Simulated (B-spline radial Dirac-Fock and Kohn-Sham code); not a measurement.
# What relativity does to the binding energies of At⁵⁴⁺

System: astatine as At⁵⁴⁺, configuration 1s2 2s2 2p6 3s2 3p6 3d10 4s2 4p1.

Both columns are ΔSCF binding energies of the configuration average from a radial atomic solver: non-relativistic Hartree-Fock with a point nucleus, and Dirac-Fock with a finite nucleus and the Coulomb interaction alone, averaged over the two j levels with weights 2j+1.

| shell | Hartree-Fock (eV) | Dirac-Fock (eV) | shift (eV) | shift (%) |
| --- | --- | --- | --- | --- |
| 1s | 88767.1 | 99410.6 | +10643.45 | +11.99 |
| 2s | 17702.5 | 20636.0 | +2933.48 | +16.57 |
| 2p | 17167.0 | 18195.6 | +1028.61 | +5.99 |
| 3s | 6443.6 | 7244.0 | +800.39 | +12.42 |
| 3p | 6193.4 | 6521.4 | +328.00 | +5.30 |
| 3d | 5747.9 | 5759.2 | +11.28 | +0.20 |
| 4s | 3222.3 | 3513.4 | +291.04 | +9.03 |
| 4p | 3124.8 | 3253.9 | +129.04 | +4.13 |

Relativity binds 1s, 2s, 2p, 3s, 3p, 3d, 4s, 4p more strongly, among those listed most of all 2s in relative terms.

Values without a named source are computed, but for edge energies of neutral atoms, which are taken from tables.
